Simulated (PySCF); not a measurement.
Constitutional and geometric isomers with formula C3H9N. Isolated molecules, 0 K electronic values unless said otherwise. One relaxed conformer stands for each flexible species; it need not be the lowest. Strings in code marks are SMILES.

Level of theory: PBE-D3(BJ)/def2-TZVP // B3LYP-D3(BJ)/def2-TZVP in PySCF. All candidates: neutral, multiplicity 1. Excitations are Tamm–Dancoff values on a coarser integration grid. The basis has no diffuse functions, so Rydberg states are missing or too high.

```yaml
T1 excitation (TDA): 5.09 eV
HOMO: -4.82 eV
HOMO–LUMO gap: 5.20 eV
```

Say which member has these values.
A. `CCCN` (C–C–C–N torsion -63°, C–C–N–H torsion 62°)
B. `CC(C)N` (C–C–N–H torsion 62°)
C. `CCNC` (C–C–N–C torsion 64°)

C, `CCNC` (C–C–N–C torsion 64°). The others give `CC(C)N` (C–C–N–H torsion 62°): 5.40 eV, -5.31 eV, 5.53 eV; `CCCN` (C–C–C–N torsion -63°, C–C–N–H torsion 62°): 5.37 eV, -5.29 eV, 5.52 eV
